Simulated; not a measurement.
Relaxation of C2H7OSi (intended: SMILES C[Si](C)O; torsions set: C1-Si2-C3-H8 = 120 deg, C1-Si2-O4-H11 = 90 deg). Method: PBE0/def2-TZVP, unrestricted as run.

Input:
```yaml
crystal:
  periodic: [false, false, false]
  atoms:
    - { symbol: C, position_ang: [1.6031, -0.4257, 0.1587] }
    - { symbol: Si, position_ang: [0.0316, 0.5361, 0.6228] }
    - { symbol: C, position_ang: [-1.5815, -0.3869, 0.1868] }
    - { symbol: O, position_ang: [0.1472, 1.9077, -0.2841] }
    - { symbol: H, position_ang: [2.4589, -0.1159, 0.7466] }
    - { symbol: H, position_ang: [1.4612, -1.4917, 0.3078] }
    - { symbol: H, position_ang: [1.8436, -0.2559, -0.8879] }
    - { symbol: H, position_ang: [-2.1712, -0.5614, 1.0866] }
    - { symbol: H, position_ang: [-1.3831, -1.3551, -0.2663] }
    - { symbol: H, position_ang: [-2.1933, 0.1816, -0.5086] }
    - { symbol: H, position_ang: [-0.2161, 1.9673, -1.1625] }
basis:
  gaussian: { orbitals: def2-TZVP }
hamiltonian:
  xc: pbe0
magnetization:
  spin_polarized: true
  initial_magnetization: 1
relax:
  f_tol: 0.004
  max_steps: 150
  escape_saddle: false
```

Output:

```
[...]
mean field: 0.96 GiB planned
mean field evaluation 64: about -12107.1089 eV, gradient 1.4e-1 eV
mean field -12107.13844700 eV, -444.9291314140 hartree, gradient 2.6e-5 eV, S^2 0.751799; 0 other end points of the search recorded, 0 dependent functions left out
the calculation of the forces begins
reference -12107.13847904 eV, -444.9291325916 hartree; 21, 20 occupied and 151, 152 virtual orbitals, 1087 factors
relax step   8: F+E_penalty+E_count = -12107.13844700 eV  Δ(F+E_penalty+E_count) = -1.527e-2 eV  max|allowed force component| = 5.072e-1 eV/Å  Δτ_max = 0.0970 Å  (32 SCF iters, accepted)
these checks for a lower state are left out or cut short: starts, cluster_reference, orbital_swaps, neighbouring_geometries, increment
integrals: 0.08 GiB planned
1087 factors; their error is unknown
mean field: 0.96 GiB planned
mean field -12107.16702291 eV, -444.9301815594 hartree, gradient 1.3e-5 eV, S^2 0.751760; 0 other end points of the search recorded, 0 dependent functions left out
the calculation of the forces begins
reference -12107.16705506 eV, -444.9301827410 hartree; 21, 20 occupied and 151, 152 virtual orbitals, 1087 factors
relax step   9: F+E_penalty+E_count = -12107.16702291 eV  Δ(F+E_penalty+E_count) = -2.858e-2 eV  max|allowed force component| = 3.725e-1 eV/Å  Δτ_max = 0.1500 Å  (32 SCF iters, accepted)
these checks for a lower state are left out or cut short: starts, cluster_reference, orbital_swaps, neighbouring_geometries, increment
integrals: 0.08 GiB planned
1087 factors; their error is unknown
mean field: 0.96 GiB planned
mean field -12107.17526435 eV, -444.9304844266 hartree, gradient 1.2e-5 eV, S^2 0.751733; 0 other end points of the search recorded, 0 dependent functions left out
the calculation of the forces begins
reference -12107.17529660 eV, -444.9304856118 hartree; 21, 20 occupied and 151, 152 virtual orbitals, 1087 factors
relax step  10: F+E_penalty+E_count = -12107.17526435 eV  Δ(F+E_penalty+E_count) = -8.241e-3 eV  max|allowed force component| = 4.930e-1 eV/Å  Δτ_max = 0.1404 Å  (33 SCF iters, accepted)
these checks for a lower state are left out or cut short: starts, cluster_reference, orbital_swaps, neighbouring_geometries, increment
integrals: 0.08 GiB planned
1087 factors; their error is unknown
mean field: 0.96 GiB planned
mean field -12107.16711994 eV, -444.9301851252 hartree, gradient 1.7e-5 eV, S^2 0.751741; 0 other end points of the search recorded, 0 dependent functions left out
the calculation of the forces begins
reference -12107.16715219 eV, -444.9301863103 hartree; 21, 20 occupied and 151, 152 virtual orbitals, 1087 factors
relax step  11: F+E_penalty+E_count = -12107.16711994 eV  Δ(F+E_penalty+E_count) = +8.144e-3 eV  max|allowed force component| = 8.802e-1 eV/Å  Δτ_max = 0.1043 Å  (32 SCF iters, rejected (line search))
these checks for a lower state are left out or cut short: starts, cluster_reference, orbital_swaps, neighbouring_geometries, increment
integrals: 0.08 GiB planned
1087 factors; their error is unknown
mean field: 0.96 GiB planned
mean field evaluation 96: about -12107.1864 eV, gradient 1.1e-5 eV
mean field -12107.18636626 eV, -444.9308924146 hartree, gradient 1.1e-5 eV, S^2 0.751741; 0 other end points of the search recorded, 0 dependent functions left out
the calculation of the forces begins
reference -12107.18639844 eV, -444.9308935968 hartree; 21, 20 occupied and 151, 152 virtual orbitals, 1087 factors
relax step  12: F+E_penalty+E_count = -12107.18636626 eV  Δ(F+E_penalty+E_count) = -1.110e-2 eV  max|allowed force component| = 7.116e-2 eV/Å  Δτ_max = 0.0521 Å  (32 SCF iters, accepted)
these checks for a lower state are left out or cut short: starts, cluster_reference, orbital_swaps, neighbouring_geometries, increment
integrals: 0.08 GiB planned
1087 factors; their error is unknown
mean field: 0.96 GiB planned
mean field -12107.18804034 eV, -444.9309539356 hartree, gradient 9.1e-6 eV, S^2 0.751742; 0 other end points of the search recorded, 0 dependent functions left out
the calculation of the forces begins
reference -12107.18807243 eV, -444.9309551151 hartree; 21, 20 occupied and 151, 152 virtual orbitals, 1087 factors
relax step  13: F+E_penalty+E_count = -12107.18804034 eV  Δ(F+E_penalty+E_count) = -1.674e-3 eV  max|allowed force component| = 4.607e-2 eV/Å  Δτ_max = 0.0549 Å  (32 SCF iters, accepted)
these checks for a lower state are left out or cut short: starts, cluster_reference, orbital_swaps, neighbouring_geometries, increment
integrals: 0.08 GiB planned
1087 factors; their error is unknown
mean field: 0.96 GiB planned
mean field -12107.18857648 eV, -444.9309736385 hartree, gradient 8.9e-6 eV, S^2 0.751748; 0 other end points of the search recorded, 0 dependent functions left out
the calculation of the forces begins
reference -12107.18860850 eV, -444.9309748151 hartree; 21, 20 occupied and 151, 152 virtual orbitals, 1087 factors
relax step  14: F+E_penalty+E_count = -12107.18857648 eV  Δ(F+E_penalty+E_count) = -5.361e-4 eV  max|allowed force component| = 8.417e-2 eV/Å  Δτ_max = 0.0628 Å  (32 SCF iters, accepted)
these checks for a lower state are left out or cut short: starts, cluster_reference, orbital_swaps, neighbouring_geometries, increment
integrals: 0.08 GiB planned
1087 factors; their error is unknown
mean field: 0.96 GiB planned
mean field -12107.18902484 eV, -444.9309901156 hartree, gradient 8.8e-6 eV, S^2 0.751746; 0 other end points of the search recorded, 0 dependent functions left out
the calculation of the forces begins
reference -12107.18905683 eV, -444.9309912912 hartree; 21, 20 occupied and 151, 152 virtual orbitals, 1087 factors
relax step  15: F+E_penalty+E_count = -12107.18902484 eV  Δ(F+E_penalty+E_count) = -4.484e-4 eV  max|allowed force component| = 5.347e-3 eV/Å  Δτ_max = 0.0091 Å  (33 SCF iters, accepted)
these checks for a lower state are left out or cut short: starts, cluster_reference, orbital_swaps, neighbouring_geometries, increment
integrals: 0.08 GiB planned
1087 factors; their error is unknown
mean field: 0.96 GiB planned
mean field -12107.18902687 eV, -444.9309901899 hartree, gradient 1.9e-5 eV, S^2 0.751745; 0 other end points of the search recorded, 0 dependent functions left out
the calculation of the forces begins
reference -12107.18905886 eV, -444.9309913657 hartree; 21, 20 occupied and 151, 152 virtual orbitals, 1087 factors
relax step  16: F+E_penalty+E_count = -12107.18902687 eV  Δ(F+E_penalty+E_count) = -2.022e-6 eV  max|allowed force component| = 1.212e-2 eV/Å  Δτ_max = 0.0038 Å  (26 SCF iters, accepted)
these checks for a lower state are left out or cut short: starts, cluster_reference, orbital_swaps, neighbouring_geometries, increment
integrals: 0.08 GiB planned
1087 factors; their error is unknown
mean field: 0.96 GiB planned
mean field evaluation 128: about -12107.1890 eV, gradient 2.2e-4 eV
mean field -12107.18903644 eV, -444.9309905415 hartree, gradient 1.7e-5 eV, S^2 0.751746; 0 other end points of the search recorded, 0 dependent functions left out
the calculation of the forces begins
reference -12107.18906843 eV, -444.9309917172 hartree; 21, 20 occupied and 151, 152 virtual orbitals, 1087 factors
relax step  17: F+E_penalty+E_count = -12107.18903644 eV  Δ(F+E_penalty+E_count) = -9.569e-6 eV  max|allowed force component| = 8.808e-4 eV/Å  Δτ_max = 0.0012 Å  (25 SCF iters, accepted)
integrals: 0.08 GiB planned
1087 factors; their error is unknown
mean field: 0.96 GiB planned
mean field -12107.18903644 eV, -444.9309905415 hartree, gradient 1.7e-5 eV, S^2 0.751746; 1 other end points of the search recorded, 0 dependent functions left out
the calculation of the forces begins
reference -12107.18906843 eV, -444.9309917172 hartree; 21, 20 occupied and 151, 152 virtual orbitals, 1087 factors
Total energy: -12107.18906843 eV, -444.9309917172 hartree
Atom 0 at     1.556801    -0.495831     0.312981 Å, force    -0.000855    -0.000652     0.000288 eV/Å
Atom 1 at     0.043708     0.596641     0.401942 Å, force     0.000796     0.000629     0.000758 eV/Å
Atom 2 at    -1.528672    -0.374802     0.062664 Å, force    -0.000086    -0.000740    -0.000689 eV/Å
Atom 3 at     0.283895     1.761356    -0.758669 Å, force     0.000012    -0.000881     0.000252 eV/Å
Atom 4 at     2.464172     0.076327     0.514636 Å, force    -0.000055     0.000320    -0.000133 eV/Å
Atom 5 at     1.493467    -1.307627     1.041094 Å, force     0.000175     0.000421    -0.000248 eV/Å
Atom 6 at     1.644120    -0.933671    -0.687176 Å, force     0.000149    -0.000159    -0.000068 eV/Å
Atom 7 at    -1.661503    -1.160144     0.811070 Å, force     0.000586     0.000067     0.000213 eV/Å
Atom 8 at    -1.476004    -0.844920    -0.925556 Å, force    -0.000253    -0.000162    -0.000242 eV/Å
Atom 9 at    -2.413849     0.264682     0.090796 Å, force    -0.000347     0.000487    -0.000009 eV/Å
Atom 10 at    -0.405734     2.418088    -0.863882 Å, force    -0.000122     0.000671    -0.000121 eV/Å
Dipole moment:    -0.234114    -0.044053    -0.011836 e Å
```

Vibrations at the relaxed geometry, end of the output:

```
Atom 3 at     0.283895     1.761356    -0.758669 Å, force    -0.000017    -0.000900     0.000314 eV/Å
Atom 4 at     2.464172     0.076327     0.514636 Å, force    -0.000045     0.000321    -0.000117 eV/Å
Atom 5 at     1.493467    -1.307627     1.041094 Å, force     0.000137     0.000424    -0.000265 eV/Å
Atom 6 at     1.644120    -0.933671    -0.687176 Å, force     0.000125    -0.000164    -0.000070 eV/Å
Atom 7 at    -1.661503    -1.160144     0.811070 Å, force     0.000599     0.000073     0.000228 eV/Å
Atom 8 at    -1.476004    -0.844920    -0.925556 Å, force    -0.000230    -0.000180    -0.000231 eV/Å
Atom 9 at    -2.413849     0.264682     0.090796 Å, force    -0.000350     0.000519    -0.000022 eV/Å
Atom 10 at    -0.405734     2.418088    -0.863882 Å, force    -0.000134     0.000620    -0.000109 eV/Å
Dipole moment:    -0.234113    -0.044054    -0.011837 e Å
Vibrations: 130.58 152.03 189.48 228.04 255.48 278.23 632.67 675.65 712.21 743.04 776.88 837.50 859.10 901.36 1257.13 1265.19 1434.80 1439.56 1442.60 1453.45 3033.41 3039.87 3117.91 3123.84 3135.62 3146.48 3922.47 cm⁻¹, zero-point energy 2.367141 eV
```

Outcome: the intended bonds are there; minimum. <S²> = 0.75. Bonds are judged by distance (1.2 times the sum of covalent radii, 1.32 for bridging hydrogen, 1.5 where pieces are held stiffly; atoms across a flat four-ring of two O, N, S or halogen bridges, and doubly bridged s-block atoms, are not joined).
